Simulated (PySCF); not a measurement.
Solvent effects on NMR parameters

Molfile (atoms numbered from 1):
```
C6H15GaO
     RDKit          3D

 23 23  0  0  0  0  0  0  0  0999 V2000
   -2.4739    1.1821    0.0773 C   0  0  0  0  0  0  0  0  0  0  0  0
   -1.4382    0.3777   -0.6902 C   0  0  0  0  0  0  0  0  0  0  0  0
   -0.7956   -0.7504    0.1173 C   0  0  1  0  0  0  0  0  0  0  0  0
    0.1792   -1.5981   -0.7373 C   0  0  0  0  0  0  0  0  0  0  0  0
    1.5370   -1.4396   -0.0576 C   0  0  0  0  0  0  0  0  0  0  0  0
    1.4232   -0.2464    0.7177 O   0  0  0  0  0  0  0  0  0  0  0  0
    2.3547    1.5218    0.0030 Ga  0  0  0  0  0  4  0  0  0  0  0  0
    0.1006   -0.2452    1.2531 C   0  0  0  0  0  0  0  0  0  0  0  0
   -2.0385    1.6853    0.9549 H   0  0  0  0  0  0  0  0  0  0  0  0
   -3.2964    0.5412    0.4347 H   0  0  0  0  0  0  0  0  0  0  0  0
   -2.9143    1.9661   -0.5560 H   0  0  0  0  0  0  0  0  0  0  0  0
   -0.6412    1.0425   -1.0669 H   0  0  0  0  0  0  0  0  0  0  0  0
   -1.9081   -0.0667   -1.5840 H   0  0  0  0  0  0  0  0  0  0  0  0
   -1.5936   -1.3834    0.5388 H   0  0  0  0  0  0  0  0  0  0  0  0
    0.2152   -1.2057   -1.7639 H   0  0  0  0  0  0  0  0  0  0  0  0
   -0.1196   -2.6539   -0.7951 H   0  0  0  0  0  0  0  0  0  0  0  0
    1.7606   -2.2753    0.6274 H   0  0  0  0  0  0  0  0  0  0  0  0
    2.3805   -1.3116   -0.7484 H   0  0  0  0  0  0  0  0  0  0  0  0
    1.4624    2.5366    0.8261 H   0  0  0  0  0  0  0  0  0  0  0  0
    2.0083    1.3110   -1.5325 H   0  0  0  0  0  0  0  0  0  0  0  0
    3.8353    1.2279    0.4638 H   0  0  0  0  0  0  0  0  0  0  0  0
    0.0821   -0.9229    2.1238 H   0  0  0  0  0  0  0  0  0  0  0  0
   -0.1172    0.7758    1.5911 H   0  0  0  0  0  0  0  0  0  0  0  0
  1  2  1  0
  2  3  1  0
  3  4  1  0
  4  5  1  0
  5  6  1  0
  6  7  1  0
  6  8  1  0
  8  3  1  0
  1  9  1  0
  1 10  1  0
  1 11  1  0
  2 12  1  0
  2 13  1  0
  3 14  1  1
  4 15  1  0
  4 16  1  0
  5 17  1  0
  5 18  1  0
  7 19  1  0
  7 20  1  0
  7 21  1  0
  8 22  1  0
  8 23  1  0
M  CHG  2   6   1   7  -1
M  END
```

GIAO PBE0/pcSseg-1 in PySCF 2.14.0 with density-fitted response routines on one PBE0-D3(BJ)/def2-SVP conformer, non-relativistic, equivalent nuclei averaged. Solvents enter as an IEF-PCM continuum (chloroform with ε = 4.7) around the gas-phase geometry. Shifts are referred to TMS, GaH4- computed in the same medium.

Gas phase, δ in ppm: C8 75.9, C5 72.3, C3 41.8, C4 33.4, C2 31.2, C1 14.9, Ga7 289.7, H19/H20/H21 4.71, H23 4.16, H18 4.11, H17 3.31, H22 3.29, H16 1.96, H14 1.75. Dipole moment 4.78 D.

(1) How does each δ change in the continuum?

(2) Which of the listed nuclei move most (in ppm), and what does the model miss? (N and O are left out, as their reference compounds move with the solvent too.)

Answers

(1) 
```
      atoms                         environment  Δδ, chloroform
         C8                 sp3 CH2 bonded to O            +0.9
         C5                 sp3 CH2 bonded to O            +1.0
         C3                    sp3 CH in a ring            +0.4
         C4                   sp3 CH2 in a ring            +0.6
         C2                             sp3 CH2            +1.0
         C1                       methyl carbon            +0.2
        Ga7                 Ga bonded to O, 3 H           -32.9
H19/H20/H21        hydrogen on a Ga bonded to O           -0.28
        H23  hydrogen on an sp3 CH2 bonded to O           -0.04
        H18  hydrogen on an sp3 CH2 bonded to O            0.00
        H17  hydrogen on an sp3 CH2 bonded to O           +0.18
        H22  hydrogen on an sp3 CH2 bonded to O           +0.18
        H16    hydrogen on an sp3 CH2 in a ring           +0.18
        H14     hydrogen on an sp3 CH in a ring           +0.17
```

Changes are relative to the gas phase. The dipole moment becomes 5.57 D in chloroform.

(2) Ga7 (Ga bonded to O, 3 H, -32.9 ppm) in chloroform. A continuum only polarises the solute; specific hydrogen bonds, the anisotropy of aromatic solvents and changes of geometry or conformer are outside it.

Of two timed runs behind this (PBE0/pcSseg-1 NMR shielding; inputs of 23 atoms), the shorter took 63 s of wall time and the longer 73 s, on one thread of Arm Neoverse V2. The hosts were shared, so the times are rough.
